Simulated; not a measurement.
Values are calculated unless marked as measured or tabulated.
All-electron atom: As XII in [Ar] 3d4.

Level of theory: scalar-relativistic Kohn-Sham, PBE, spin-polarised, spherical densities, finite nucleus; open shells are filled with parallel spins first; Fermi nuclear charge, rms radius 4.0968 fm (a radial shooting solver on a logarithmic mesh with Libxc functionals).

Energy parts (eV):
part                       energy
total                  -60136.595
kinetic                 61335.669
electron-nucleus      -138266.062
Hartree                 18809.659
exchange-correlation    -2015.861

Orbitals (lengths in bohr, moments of r in powers of bohr; <r^-3> diverges for s and p1/2):
| orbital | occ. | eigenvalue (eV) | <r^-3> | <r^2> |
|---|---|---|---|---|
| 1s up | 1 | -12024.97 | - | 0.002787 |
| 1s down | 1 | -12024.96 | - | 0.002787 |
| 2s up | 1 | -1798.472 | - | 0.04834 |
| 2s down | 1 | -1793.115 | - | 0.04815 |
| 2p up | 3 | -1615.010 | 1106 | 0.03837 |
| 2p down | 3 | -1611.011 | 1111 | 0.03816 |
| 3s up | 1 | -466.0210 | - | 0.3552 |
| 3s down | 1 | -457.9454 | - | 0.3588 |
| 3p up | 3 | -408.0431 | 188.8 | 0.3621 |
| 3p down | 3 | -399.9288 | 185.0 | 0.3670 |
| 3d up | 4 | -315.5519 | 24.56 | 0.3402 |
| 3d down | 0 | -306.6206 | 24.15 | 0.3489 |

The highest occupied level is 3d up at -315.55 eV. The spin density at the nucleus is -2.488 e/bohr^3 (1s -0.177, 2s -7.431, 3s 5.120). Spin moment in Bohr magnetons: 4. The electron density at the nucleus is 3.604e+04 e/bohr^3 (large components only). The density falls to 0.001 e/bohr^3 at r = 1.62 bohr. For comparison, the ionisation energy in NIST's Atomic Spectra Database is 333 eV (theoretical). In exact Kohn-Sham theory the highest level is minus the ionisation energy, but local and semilocal functionals leave it too shallow, through self-interaction and a potential that decays too fast; potentials with the right tail come closer. Summed over all electrons, <r^2> = 4.594 bohr^2, which gives a Langevin (diamagnetic) susceptibility term of -3.64 x 10^-6 cm^3/mol.

Timing: the run behind this needed 0.15 s of wall time on one thread (processor not recorded).
